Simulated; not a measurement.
Intended: C3H3N2 (SMILES [c]1cnc[nH]1), doublet, geometry from GFN2-xTB, R2SCAN/def2-SVP.

The program was given this input:
Input:
```yaml
crystal:
  periodic: [true, true, true]
  atoms:
    - {symbol: C, position_ang: [0.27236014, -1.00195734, 0.56516932]}
    - {symbol: C, position_ang: [1.19099687, -0.19044326, -0.01759859]}
    - {symbol: N, position_ang: [0.51940717, 0.85249222, -0.56329251]}
    - {symbol: C, position_ang: [-0.75970702, 0.68408123, -0.32290162]}
    - {symbol: N, position_ang: [-0.96357796, -0.45087572, 0.37351811]}
    - {symbol: H, position_ang: [2.25307636, -0.28200407, -0.07977545]}
    - {symbol: H, position_ang: [-1.53106846, 1.35703366, -0.63791490]}
    - {symbol: H, position_ang: [-1.83471236, -0.83642890, 0.69809648]}
basis:
  gaussian:
    orbitals: def2-SVP
hamiltonian:
  xc: r2scan
magnetization: {spin_polarized: true, initial_magnetization: 1}
```

It wrote (shortened):

```
Error: YAML parse error: error: line 2 column 3: crystal: missing field `lattice` (a structure is typed as `lattice` and `atoms`, a molecule's as `atoms` in Å alone, or read from a run's directory, `checkpoint`)
 --> <input>:2:3
  |
1 | crystal:
2 |   periodic: [true, true, true]
  |   ^ crystal: missing field `lattice` (a structure is typed as `lattice` and `atoms`, a molecule's as `atoms` in Å alone, or read from a run's directory, `checkpoint`)
3 |   atoms:
4 |     - {symbol: C, position_ang: [0.27236014, -1.00195734, 0.5651693…
  |
```

### Question
Why isn't this the intended calculation, and what should change?

### Answer
periodic was left true beside a Gaussian basis. The program stops before any SCF cycle: `Error: YAML parse error: error: line 2 column 3: crystal: missing field 'lattice' (a structure is typed as 'lattice' and 'atoms', a molecule's as 'atoms' in Å alone, or read from a run's directory, 'checkpoint')`. Mend: periodic: [false, false, false].
```diff
 crystal:
-  periodic: [true, true, true]
+  periodic: [false, false, false]
   atoms:
```
The mended run converges to -225.23096 Eh.
